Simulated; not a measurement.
U I, 92 electrons, occupied as [Rn] 5f6 (not the ground configuration).

Method: Dirac Kohn-Sham, LDA (Slater exchange, Perdew-Wang correlation), spin-unpolarised, spherical densities, finite nucleus; open shells fill j = l - 1/2 first; Fermi nuclear charge, rms radius 5.8571 fm; computed with a radial shooting solver on a logarithmic mesh with Libxc functionals.

Energy parts (eV):
| part | energy |
|---|---|
| total | -763295.59 |
| kinetic | 932972.93 |
| electron-nucleus | -1969092.70 |
| Hartree | 285466.70 |
| exchange-correlation | -12642.52 |

Orbitals (lengths in bohr, moments of r in powers of bohr):
| orbital | occ. | eigenvalue (eV) | <1/r> |
|---|---|---|---|
| 1s1/2 | 2 | -115555.1 | 122.3 |
| 2s1/2 | 2 | -21580.11 | 30.94 |
| 2p1/2 | 2 | -20837.92 | 30.94 |
| 2p3/2 | 4 | -17015.12 | 22.78 |
| 3s1/2 | 2 | -5442.262 | 11.26 |
| 3p1/2 | 2 | -5098.621 | 11.18 |
| 3p3/2 | 4 | -4218.026 | 9.026 |
| 3d3/2 | 4 | -3662.772 | 8.933 |
| 3d5/2 | 6 | -3483.878 | 8.497 |
| 4s1/2 | 2 | -1380.745 | 4.830 |
| 4p1/2 | 2 | -1224.910 | 4.725 |
| 4p3/2 | 4 | -995.1025 | 3.980 |
| 4d3/2 | 4 | -743.8559 | 3.802 |
| 4d5/2 | 6 | -701.5606 | 3.648 |
| 4f5/2 | 6 | -371.0358 | 3.382 |
| 4f7/2 | 8 | -360.0183 | 3.324 |
| 5s1/2 | 2 | -302.0618 | 2.145 |
| 5p1/2 | 2 | -241.3029 | 2.034 |
| 5p3/2 | 4 | -186.7397 | 1.756 |
| 5d3/2 | 4 | -97.4610 | 1.529 |
| 5d5/2 | 6 | -89.4358 | 1.470 |
| 6s1/2 | 2 | -44.0167 | 0.8859 |
| 6p1/2 | 2 | -27.0497 | 0.7743 |
| 6p3/2 | 4 | -18.8996 | 0.6533 |
| 5f5/2 | 6 | -0.2606 | 0.7030 |

The highest occupied level is 5f5/2 at -0.261 eV. The density falls to 0.001 e/bohr^3 at r = 4.50 bohr.

Empty levels of this run are not shown, since the potential may be unsettled where no density lies.

Time and hardware: the calculation behind this took 1.5 s of wall time on one thread (processor not recorded).
